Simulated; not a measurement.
Reactions of CH4ClNOSi, SMILES `OC=N[SiH2]Cl`.

Program: an electronic-structure code. Geometries: PBE0-D4/def2-TZVP. ΔE: electronic, gas phase. CBS: MP2 limit from def2 TZ/QZ plus the TZ coupled-cluster correction, frozen cores. This one scheme is used for every species. Double bonds are as drawn, so ΔE can hold a change between cis and trans. Functionals use def2-TZVPP. For Br outer-core shells are correlated without core-valence functions, which leaves a few kJ/mol of doubt a bond. Scalar relativity is left out up to krypton. Each species was taken in one conformer, which may not be the lowest. Close contacts that the SMILES don't draw, and that count in the energies: Cl···Al 2.50 Å in `[SiH3][CH2][AlH][SiH2]Cl`.

| reaction | ωB97M-V (kJ/mol) | B2PLYP (kJ/mol) | CCSD/CBS(def2) (kJ/mol) | CCSD(T)/CBS(def2) (kJ/mol) |
| --- | --- | --- | --- | --- |
| `O/C=N/[SiH2]Cl` + `N[SiH3]` → `[SiH3]N[SiH2]Cl` + `N=CO` | -7 | -5 | -10 | -10 |
| `O/C=N/[SiH2]Cl` + `F[Si](F)(F)[SiH3]` → `F[Si](F)(F)[SiH2]Cl` + `O/C=N/[SiH3]` | 29 | 28 | 28 | 28 |
| `O/C=N/[SiH2]Cl` + `CC(=N)O` → `N=C(O)C[SiH2]Cl` + `N=CO` | 64 | 70 | 65 | 64 |
| `O/C=N/[SiH2]Cl` + `[BH2][AlH][CH2][SiH3]` → `[SiH3][CH2][AlH][SiH2]Cl` + `BN=CO` | -80 | -73 | -64 | -71 |
| `O/C=N/[SiH2]Cl` + `F[SiH](F)Cl` → `F[Si](F)(Cl)[SiH2]Cl` + `N=CO` | 83 | 85 | 81 | 80 |
| `O/C=N/[SiH2]Cl` + `CS[SiH](Cl)Cl` → `Cl[SiH2]S[SiH](Cl)Cl` + `C/N=C/O` | 20 | 23 | 19 | 18 |
| `O/C=N/[SiH2]Cl` + `BBr` → `Cl[SiH2]Br` + `BN=CO` | -49 | -49 | -44 | -44 |
| `O/C=N/[SiH2]Cl` + `FB[SiH3]` → `FB[SiH2]Cl` + `O/C=N/[SiH3]` | 21 | 20 | 20 | 20 |
| `O/C=N/[SiH2]Cl` + `[CH3][AlH][CH2]F` → `[CH3][AlH][SiH2]Cl` + `O/C=N/CF` | 77 | 74 | 72 | 72 |
| `O/C=N/[SiH2]Cl` + `O/C=C(/O)[CH2][AlH2]` → `O/C=C(\O)[SiH2]Cl` + `O/C=N/[CH2][AlH2]` | 109 | 97 | 96 | 100 |

Largest T1 diagnostic: 0.015, for `BN=CO`.

Wall-clock times of runs on species here (4 to 13 atoms): PBE0-D4/def2-TZVPP single point (27 runs), 0.6 to 9.6 s each on 2 to 4 threads, plus one NVIDIA H100 GPU for 2 of the runs; PBE0-D4/def2-TZVP vibrational analysis (21 runs), 15 s to 8.4 min each on 2 to 4 threads. They ran on various AMD EPYC, Arm Neoverse and Intel Xeon processors (where recorded). Some hosts and some GPUs were shared with other jobs. The program was a development build.
